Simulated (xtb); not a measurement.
C$_{6}$H$_{4}$Cl, charge +1, singlet, from a rough starting geometry (a state made from the parent by changing its charge); GFN2-xTB in xtb.

The xtb input:
```
$ xtb mol.xyz --gfn 2 --chrg 1 --opt vtight --json

# file mol.xyz
11

Cl     2.64801189     1.23498521     0.02340498
C      1.22234352     0.52026001     0.02802249
C      1.30314263    -0.93108134     0.00359517
C     -0.02551896    -1.40818561    -0.01165747
C     -1.33833355    -0.97615925    -0.01428345
C     -1.23848797     0.45400733    -0.03652098
C     -0.07321149     1.09616431     0.02780261
H      2.14611022    -1.53454457    -0.01256773
H     -2.21152282    -1.58584841    -0.02856406
H     -2.17343220     0.88498513    -0.01369157
H     -0.08540317     2.18857343     0.03275700
```

Output, abridged:

```
   ID    Z sym.   atoms
    1   17 Cl     1
    2    6 C      2-7
    3    1 H      8-11

           -------------------------------------------------
          |                Calculation Setup                |
           -------------------------------------------------

           -------------------------------------------------
          |                 G F N 2 - x T B                 |
           -------------------------------------------------

          ...................................................
          :                      SETUP                      :
          :.................................................:
          :  # basis functions                  38          :
          :  # atomic orbitals                  37          :
          :  # shells                           19          :
          :  # electrons                        34          :
          :  max. iterations                   250          :
          :  Hamiltonian                  GFN2-xTB          :
          :  restarted?                      false          :
          :  GBSA solvation                  false          :
          :  PC potential                    false          :
          :  electronic temp.          300.0000000     K    :
          :  accuracy                    1.0000000          :
          :  -> integral cutoff          0.2500000E+02      :
          :  -> integral neglect         0.1000000E-07      :
          :  -> SCF convergence          0.1000000E-05 Eh   :
          :  -> wf. convergence          0.1000000E-03 e    :
          :  Broyden damping             0.4000000          :
          :  net charge                          1          :
          :  unpaired electrons                  0          :
          ...................................................

 iter      E             dE          RMSdq      gap      omega  full diag
   1    -19.0862512 -0.190863E+02  0.710E+00    1.70       0.0  T
   2    -19.0392633  0.469879E-01  0.445E+00    0.50       1.0  T
   3    -18.9794667  0.597967E-01  0.431E+00    2.75       1.0  T
   4    -19.1343117 -0.154845E+00  0.105E+00    1.22       1.0  T
   5    -19.1405216 -0.620984E-02  0.618E-01    1.37       1.0  T
   6    -19.1426089 -0.208736E-02  0.337E-01    1.25       1.0  T
   7    -19.1424727  0.136185E-03  0.286E-01    1.27       1.0  T
   8    -19.1429573 -0.484574E-03  0.125E-01    1.21       1.0  T
   9    -19.1430472 -0.899141E-04  0.561E-02    1.19       1.0  T
  10    -19.1430151  0.321031E-04  0.897E-02    1.17       1.0  T
  11    -19.1430442 -0.290925E-04  0.583E-02    1.18       1.0  T
  12    -19.1430664 -0.221570E-04  0.325E-03    1.19       9.3  T
  13    -19.1430662  0.116820E-06  0.551E-03    1.19       5.5  T
  14    -19.1430664 -0.159058E-06  0.108E-03    1.19      28.0  T
  15    -19.1430664 -0.394450E-08  0.856E-04    1.19      35.2  T
  16    -19.1430664 -0.192488E-08  0.448E-04    1.19      67.3  T

   *** convergence criteria satisfied after 16 iterations ***

         :::::::::::::::::::::::::::::::::::::::::::::::::::::
         ::                     SUMMARY                     ::
         :::::::::::::::::::::::::::::::::::::::::::::::::::::
         :: total energy             -18.850024444565 Eh    ::
         :: gradient norm              0.190090668970 Eh/a0 ::
         :: HOMO-LUMO gap              1.190697517400 eV    ::
         ::.................................................::
         :: SCC energy               -19.143060085606 Eh    ::
         :: -> isotropic ES            0.104190561478 Eh    ::
         :: -> anisotropic ES         -0.020869307722 Eh    ::
         :: -> anisotropic XC          0.014151899993 Eh    ::
         :: -> dispersion             -0.008117995219 Eh    ::
         :: repulsion energy           0.293035641041 Eh    ::
         :: add. restraining           0.000000000000 Eh    ::
         :: total charge               1.000000000000 e     ::
         :::::::::::::::::::::::::::::::::::::::::::::::::::::

      -----------------------------------------------------------
     |                   =====================                   |
     |                        A N C O P T                        |
     |                   =====================                   |
     |               Approximate Normal Coordinate               |
     |                Rational Function Optimizer                |
      -----------------------------------------------------------
      -----------------------------------------------------------
     |                   =====================                   |
     |                        A N C O P T                        |
     |                   =====================                   |
     |               Approximate Normal Coordinate               |
     |                Rational Function Optimizer                |
      -----------------------------------------------------------

          ...................................................
          :                      SETUP                      :
          :.................................................:
          :   optimization level         verytight          :
          :   max. optcycles                   220          :
          :   ANC micro-cycles                  20          :
          :   degrees of freedom                27          :
          :.................................................:
          :   RF solver                   davidson          :
          :   write xtbopt.log                true          :
          :   linear?                        false          :
          :   energy convergence         0.1000000E-06 Eh   :
          :   grad. convergence          0.2000000E-03 Eh/α :
          :   maxmium RF displ.          1.0000000          :
          :   Hlow (freq-cutoff)         0.1000000E-01      :
          :   Hmax (freq-cutoff)         5.0000000          :
[...]
 * total energy  :   -18.8500244 Eh     change       -0.1847265E-08 Eh
 * total energy  :   -18.8714675 Eh     change       -0.2144300E-01 Eh
 * total energy  :   -18.8749525 Eh     change       -0.3485061E-02 Eh
 * total energy  :   -18.8756035 Eh     change       -0.6510058E-03 Eh
 * total energy  :   -18.8758163 Eh     change       -0.2128192E-03 Eh
 * total energy  :   -18.8758385 Eh     change       -0.2215382E-04 Eh
 * total energy  :   -18.8758453 Eh     change       -0.6822149E-05 Eh
 * total energy  :   -18.8758469 Eh     change       -0.1596822E-05 Eh
 * total energy  :   -18.8758474 Eh     change       -0.4432398E-06 Eh
 * total energy  :   -18.8758475 Eh     change       -0.1240953E-06 Eh
 * total energy  :   -18.8758475 Eh     change       -0.2701292E-07 Eh
   *** GEOMETRY OPTIMIZATION CONVERGED AFTER 11 ITERATIONS ***
         :: total energy             -18.875847502843 Eh    ::
[...]
         :: -> anisotropic ES         -0.023992897479 Eh    ::
         :: -> anisotropic XC          0.011243023836 Eh    ::
         :: -> dispersion             -0.008072692574 Eh    ::
         :: repulsion energy           0.309102199084 Eh    ::
         :: add. restraining           0.000000000000 Eh    ::
         :: total charge               1.000000000000 e     ::
         :::::::::::::::::::::::::::::::::::::::::::::::::::::

           -------------------------------------------------
          |                Property Printout                |
           -------------------------------------------------

    * Orbital Energies and Occupations

         #    Occupation            Energy/Eh            Energy/eV
      -------------------------------------------------------------
         1        2.0000           -1.2346652             -33.5970
       ...           ...                  ...                  ...
         5        2.0000           -0.8067894             -21.9539
         6        2.0000           -0.7997397             -21.7620
         7        2.0000           -0.7521525             -20.4671
         8        2.0000           -0.7387507             -20.1024
         9        2.0000           -0.7311140             -19.8946
        10        2.0000           -0.7157476             -19.4765
        11        2.0000           -0.7066007             -19.2276
        12        2.0000           -0.6770518             -18.4235
        13        2.0000           -0.6709201             -18.2567
        14        2.0000           -0.6626635             -18.0320
        15        2.0000           -0.6441900             -17.5293
        16        2.0000           -0.6137241             -16.7003
        17        2.0000           -0.5990168             -16.3001 (HOMO)
        18                         -0.5526421             -15.0382 (LUMO)
        19                         -0.4678728             -12.7315
        20                         -0.4441549             -12.0861
        21                         -0.3262455              -8.8776
        22                         -0.3090459              -8.4096
        23                         -0.1787712              -4.8646
        24                         -0.1712564              -4.6601
        25                         -0.1711065              -4.6560
        26                         -0.1565662              -4.2604
        27                         -0.1012237              -2.7544
        28                         -0.0551923              -1.5019
       ...                                ...                  ...
        37                          0.5788221              15.7506
      -------------------------------------------------------------
                  HL-Gap            0.0463747 Eh            1.2619 eV
             Fermi-level           -0.5758295 Eh          -15.6691 eV

     #   Z          covCN         q      C6AA      α(0)
     1  17 Cl       0.963     0.052    97.664    15.119
     2   6 C        2.944     0.137    25.002     8.201
     3   6 C        2.947    -0.006    28.173     8.706
     4   6 C        2.194     0.140    27.142     8.429
     5   6 C        2.899     0.010    27.784     8.643
     6   6 C        3.051     0.015    27.618     8.619
     7   6 C        2.935    -0.028    28.712     8.788
     8   1 H        0.926     0.185     1.176     1.696
     9   1 H        0.926     0.175     1.236     1.738
    10   1 H        0.925     0.165     1.296     1.781
    11   1 H        0.926     0.155     1.361     1.824

 Mol. C6AA /au·bohr⁶  :       2095.356733
 Mol. C8AA /au·bohr⁸  :      61655.415374
 Mol. α(0) /au        :         73.543319

Wiberg/Mayer (AO) data.
largest (>0.10) Wiberg bond orders for each atom

 ---------------------------------------------------------------------------
     #   Z sym  total        # sym  WBO       # sym  WBO       # sym  WBO
 ---------------------------------------------------------------------------
     1  17 Cl   1.426 --     2 C    1.102     4 C    0.109
     2   6 C    3.927 --     7 C    1.383     3 C    1.195     1 Cl   1.102
                             5 C    0.123
     3   6 C    3.966 --     4 C    1.638     2 C    1.195     8 H    0.900
                             6 C    0.133
     4   6 C    3.779 --     3 C    1.638     5 C    1.604     6 C    0.130
                             1 Cl   0.109
     5   6 C    3.962 --     4 C    1.604     6 C    1.227     9 H    0.915
                             2 C    0.123
     6   6 C    3.959 --     7 C    1.499     5 C    1.227    10 H    0.906
                             3 C    0.133     4 C    0.130
     7   6 C    3.978 --     6 C    1.499     2 C    1.383    11 H    0.923
     8   1 H    0.966 --     3 C    0.900
     9   1 H    0.967 --     5 C    0.915
    10   1 H    0.973 --     6 C    0.906
    11   1 H    0.976 --     7 C    0.923
 ---------------------------------------------------------------------------

Topologies differ in total number of bonds
Writing topology from bond orders to xtbtopo.mol

molecular dipole:
                 x           y           z       tot (Debye)
 q only:       -0.191      -0.303      -0.005
   full:        0.303      -0.218      -0.001       0.949
molecular quadrupole (traceless):
                xx          xy          yy          xz          yz          zz
 q only:        7.202      -0.372       2.036       0.120       0.125      -9.237
  q+dip:       12.776       2.514       2.172       0.237       0.213     -14.948
   full:       10.417       2.865       2.202       0.205       0.189     -12.619

optimized geometry written to: xtbopt.xyz

           -------------------------------------------------
          | TOTAL ENERGY              -18.875847502843 Eh   |
          | GRADIENT NORM               0.000053605597 Eh/α |
          | HOMO-LUMO GAP               1.261921151718 eV   |
           -------------------------------------------------
```
